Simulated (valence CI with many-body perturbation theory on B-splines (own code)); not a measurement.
## Run record, Rn79+

Calculated by configuration interaction combined with many-body perturbation theory (CI+MBPT): five valence electrons over a frozen Dirac-Fock core [He], a basis of 11 s, 11 p, 10 d, 8 f, 5 g, 2 h functions for each j, with the one-electron correlation potential Σ1 (screened to all orders), the two-electron term Σ2, the three-electron term Σ3, Breit, model QED; selected single and double excitations, second order for the rest, scaled by the run's own slope (own B-spline code, finite nucleus).

Command, and the settings that its task file holds:

```sh
python run_cv.py task.json out
```

```
atom Rn  Z=86  mass_number=222  rms_radius_fm=5.6915
core [He]
valence 2s2 2p3
avg = 1
basis = M
breit = 1
cap = 32000
capref = 2000
cscale = 1
de = 0.0
dress = 0
eps = 2e-08
extrap = 1
h = 0.27
hh = 1
l2 = 3
lcore = 6
maxit = 60
n2 = 5
natural = 1
nlev = 150
nno = [5, 5, 5, 4, 2, 1]
nroot = 36
nsp = [6, 6, 5, 4, 3, 1]
pt2 = 1
qed = 1
rpa = 1
s1 = 1
s2 = 1
s3 = 1
screen = 1
tol = 2e-05
whole = 1
```

Task: Roughly how long does this run take on one core of Arm Neoverse V2, and how much memory?

Result: 2.1 min on 1 thread of Arm Neoverse V2 (shared host), peak memory 1.1 GiB.

Log. The first blocks belong to the next ion, which gives the ionisation energy. Fields: 2J, parity (1 odd), roots, reference size, generating configurations, candidates as configurations/state functions, variational space P, stored matrix elements, Davidson steps; e2 is the range of second-order energies in hartree. The first line gives the box (bohr), its intervals, the orbitals and the steps of their self-consistent field. Window is the range of levels sought, series limit the energy at which the first omitted orbital would enter, core excitation an estimate of the first excitation out of the core, left out the lowest levels not solved, and shifts from estimates the range by which levels moved from their first estimate, all in cm⁻¹.

```
rmax 1.9 intervals 55 orbitals 83 references ['2s2 2p3', '2s 2p4', '2p5'] scf 2 t 0.4
2J=0 par=0 roots 2 ref 28 generators 3 cand 5650/7803 P 2299/3200 nnz 1.4e+06 it 4
2J=0 par=0 roots 2 ref 28 generators 4 cand 3377/4631 P 3303/4728 nnz 2.8e+06 it 4
   second order: generators 4 cand 2373/3103 e2 -0.00001 -0.00000
reference levels 1264, estimated 777, window 153951630 1/cm; series limit 170153479, core excitation 662717092
2J=3 par=1 roots 36 ref 159 generators 19 cand 59041/420996 P 1879/7266 nnz 5.4e+06 it 7
2J=3 par=1 roots 36 ref 159 generators 28 cand 80019/650408 P 5967/32000 nnz 5.4e+07 it 7
   second order: generators 36 cand 91257/776574 e2 -0.02708 -0.00869
2J=5 par=1 roots 31 ref 151 generators 18 cand 75539/663106 P 1789/7262 nnz 5.7e+06 it 7
2J=5 par=1 roots 31 ref 151 generators 26 cand 89788/895032 P 5537/31991 nnz 5.8e+07 it 7
   second order: generators 34 cand 98310/1039399 e2 -0.03912 -0.01446
2J=1 par=1 roots 28 ref 101 generators 20 cand 62775/288978 P 2579/7193 nnz 4.5e+06 it 7
2J=1 par=1 roots 28 ref 101 generators 27 cand 71135/338396 P 8557/31999 nnz 4.5e+07 it 7
   second order: generators 35 cand 77053/389023 e2 -0.02272 -0.00559
2J=5 par=0 roots 31 ref 157 generators 21 cand 78370/671416 P 1935/7271 nnz 5.2e+06 it 5
2J=5 par=0 roots 31 ref 157 generators 30 cand 95984/974634 P 6019/31999 nnz 5.3e+07 it 7
   second order: generators 40 cand 104177/1082926 e2 -0.04046 -0.01355
2J=1 par=0 roots 28 ref 102 generators 21 cand 59815/273918 P 2603/7193 nnz 4.4e+06 it 6
2J=1 par=0 roots 28 ref 102 generators 26 cand 63053/287828 P 8809/31997 nnz 4.4e+07 it 7
   second order: generators 37 cand 74619/365975 e2 -0.02084 -0.00449
2J=3 par=0 roots 36 ref 157 generators 19 cand 65518/455924 P 1907/7261 nnz 5.2e+06 it 6
2J=3 par=0 roots 36 ref 157 generators 26 cand 80775/618576 P 6098/31999 nnz 5.2e+07 it 9
   second order: generators 37 cand 96326/821111 e2 -0.03828 -0.01219
2J=7 par=1 roots 18 ref 113 generators 11 cand 55023/548278 P 1808/7202 nnz 6e+06 it 5
2J=7 par=1 roots 18 ref 113 generators 17 cand 68690/802827 P 5464/31999 nnz 6.2e+07 it 7
   second order: generators 23 cand 73139/912587 e2 -0.02507 -0.01094
2J=7 par=0 roots 14 ref 110 generators 12 cand 57955/612746 P 1789/7206 nnz 5.7e+06 it 7
2J=7 par=0 roots 14 ref 110 generators 16 cand 72572/857084 P 5608/31995 nnz 5.8e+07 it 5
   second order: generators 21 cand 71493/884943 e2 -0.02256 -0.01139
2J=9 par=0 roots 6 ref 67 generators 6 cand 34917/360336 P 1711/6400 nnz 3.9e+06 it 5
2J=9 par=0 roots 6 ref 67 generators 8 cand 43400/528414 P 5642/31997 nnz 6e+07 it 5
   second order: generators 12 cand 43609/568141 e2 -0.00992 -0.00433
2J=9 par=1 roots 6 ref 65 generators 5 cand 34848/424641 P 1545/6397 nnz 4.5e+06 it 4
2J=9 par=1 roots 6 ref 65 generators 6 cand 35578/425626 P 4870/31988 nnz 7.4e+07 it 5
   second order: generators 8 cand 33812/424492 e2 -0.00989 -0.00381
2J=11 par=1 roots 2 ref 33 generators 2 cand 17995/210168 P 1638/6394 nnz 3.6e+06 it 5
2J=11 par=1 roots 2 ref 33 generators 2 cand 17064/206306 P 4688/31998 nnz 8.2e+07 it 5
   second order: generators 4 cand 16611/209134 e2 -0.00191 -0.00141
2J=11 par=0 roots 1 ref 27 generators 1 cand 9314/108219 P 1318/6399 nnz 4.9e+06 it 5
2J=11 par=0 roots 1 ref 27 generators 2 cand 12764/144512 P 3803/29491 nnz 1.2e+08 it 5
   second order: generators 3 cand 11245/123656 e2 -0.00011 -0.00011
left out: unestimated 170489428, estimated 157929420, shifts from estimates -30278 to 115
operators 0.2
```

The Davidson iterations converged.

The last digits are not significant, and no measured levels were compared; by estimate large intervals hold to a few tenths of a per cent, small ones and those within an open d or f shell to about a per cent. Among the levels kept, up to 7900 cm⁻¹ of a level comes from second order outside the variational space, and about a tenth of that is noise between levels of different J, which matters for small intervals.

```
Valence energy                            : -4833.837 hartree
Ionisation energy                         : 22997 eV (NIST: 22990 ± 140 eV (theoretical))
Reference configurations for the orbitals : 2s2 2p3, 2s 2p4, 2p5
Radial orbitals                           : 83
Box radius                                : 1.867 bohr
Largest variational space                 : 32000
Lowest levels                             : (2s^2 2p1/2^2 2p3/2) J=3/2 0.0, (2s^2 2p1/2 2p3/2^2) J=3/2 2833.3, (2s^2 2p1/2 2p3/2^2) J=5/2 2855.6, (2s^2 2p1/2 2p3/2^2) J=1/2 2924.5, (2s 2p1/2^2 2p3/2^2) J=5/2 3277.3, (2s 2p1/2^2 2p3/2^2) J=1/2 3409.5, (2s 2p1/2^2 2p3/2^2) J=3/2 3410.6, (2s^2 2p3/2^3) J=3/2 5766.7, (2s 2p1/2 2p3/2^3) J=3/2 [a] 6147.1, (2s 2p1/2 2p3/2^3) J=5/2 6190.6, (2s 2p1/2 2p3/2^3) J=1/2 6277.8, (2s 2p1/2 2p3/2^3) J=3/2 [b] 6283.2, (2p1/2^2 2p3/2^3) J=3/2 6773.0, (2s 2p3/2^4) J=1/2 9137.2 eV
```

Levels are named by their leading jj configuration (3d3/2^4 stands for four electrons in 3d with j = 3/2), which in mixed levels can hold well under half, so a name can repeat and another be missing. Letters in brackets count levels of one name in rising energy.
